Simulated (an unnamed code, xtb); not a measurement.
# Relaxing a trial structure of CHBrGaI+

The starting geometry of this gas-phase doublet has its atoms placed at random.

```xyz
5

C     1.7016   -0.9774   -0.5030
Br   -0.8400    1.0461    1.5464
Ga   -0.8470   -1.2912    0.1501
I     0.4726    0.9880   -1.1394
H     0.5148   -1.5064    1.1096
```

Task: Guess where an optimisation with r2SCAN-D4/def2-SVP ends from this start.

Result: It ends as a structure given below by its coordinates. Distances that change by over a tenth: C1–I4 (2.40 → 2.04 Å), Br2–Ga3 (2.72 → 2.18 Å), Br2–I4 (2.99 → 5.32 Å), Ga3–I4 (2.93 → 3.39 Å). Contacts that open: Ga3–H5 (1.68 → 2.61 Å). Contacts that close: C1–Ga3 (2.65 → 1.87 Å), C1–H5 (2.07 → 1.10 Å).

The energy falls by 6.43 eV over 19 steps:

| step | E − E(last) (eV) |
| --- | --- |
| 1 | 6.426 |
| 3 | 4.707 |
| 5 | 3.310 |
| 7 | 2.333 |
| 9 | 1.403 |
| 11 | 0.738 |
| 13 | 0.261 |
| 15 | 0.004 |
| 17 | 0.000 |
| 19 | 0.000 |

Final geometry (Å):

```yaml
atoms:
  - { symbol: C, position_ang: [0.8931, -0.7552, -0.1375] }
  - { symbol: Br, position_ang: [-2.2512, 0.5504, 2.0506] }
  - { symbol: Ga, position_ang: [-0.5489, -0.2077, 0.9138] }
  - { symbol: I, position_ang: [1.4513, 0.3377, -1.7626] }
  - { symbol: H, position_ang: [1.4574, -1.6660, 0.0993] }
```

From the same start GFN2-xTB ends elsewhere, differing in C1–Br2 (1.86 against 4.05 Å here), C1–Ga3 (3.52 against 1.87 Å here), Br2–Ga3 (3.07 against 2.18 Å here).

From so rough a start the end depends on the optimiser's path, so another program may land elsewhere. No frequencies were run, so the end isn't proven a minimum. Open shells are spin-unrestricted. Atoms past krypton carry core potentials, without spin–orbit terms. Run with the unnamed code, 4.6 min on 2 threads of Arm Neoverse V1, with other jobs on the host.
